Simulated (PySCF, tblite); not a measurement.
Isomers of C3H5ClOSi. Level: GFN2-xTB in tblite, geometry and Hessian alike; calculated harmonic values, unscaled, isolated species. The method is semi-empirical: single wavenumbers can be off by several per cent or more. Modes of hydrogen on silicon can be 10 to 20 % off. One conformer each.

Electronic energies: PBE0/pcSseg-1 single points on the GFN2-xTB geometries (PySCF, gas phase).

| SMILES | electronic energy, lowest = 0 (kcal/mol) |
| --- | --- |
| Cl[C@@H]1C=CO[SiH2]1 | 0.0 |
| O=C(Cl)/C=C/[SiH3] | 16.9 |
| O=C([SiH3])/C=C\Cl | 35.2 |

Problem. How do GFN2-xTB zero-point energies change the relative energies?

Solution. 
| SMILES | ZPE (kcal/mol) | of it from modes above 1550 cm⁻¹ | electronic (kcal/mol) | with ZPE, lowest = 0 (kcal/mol) | lowest mode (cm⁻¹) | rings |
| --- | --- | --- | --- | --- | --- | --- |
| Cl[C@@H]1C=CO[SiH2]1 | 44.2 | 22.3 | 0.0 | 0.0 | 86 | 1 |
| O=C(Cl)/C=C/[SiH3] | 40.8 | 23.4 | 16.9 | 13.5 | 49 | 0 |
| O=C([SiH3])/C=C\Cl | 41.0 | 23.2 | 35.2 | 31.9 | 16i | 0 |

The zero-point energies span 3.4 kcal/mol, from `O=C(Cl)/C=C/[SiH3]` to `Cl[C@@H]1C=CO[SiH2]1`. Slightly imaginary modes are left out of the zero-point energy: `O=C([SiH3])/C=C\Cl` 16.4i cm⁻¹. The order is unchanged.

Problem. And how do the electronic energies of GFN2-xTB itself compare?

Solution. `Cl[C@@H]1C=CO[SiH2]1` 0.0; `O=C(Cl)/C=C/[SiH3]` 36.2; `O=C([SiH3])/C=C\Cl` 48.9 kcal/mol, lowest = 0. Against the energies above, taken from the same isomer `Cl[C@@H]1C=CO[SiH2]1`, the largest difference is 19.3 kcal/mol.

Wall time of the runs with 11 atoms in the input, where recorded: PBE0/pcSseg-1 NMR shielding in PySCF (3 runs), 16 to 45 s each. They ran on one thread of Arm Neoverse V1 or Intel Xeon at 2.5 GHz (where recorded). Some hosts were shared with other jobs, which can slow a run.
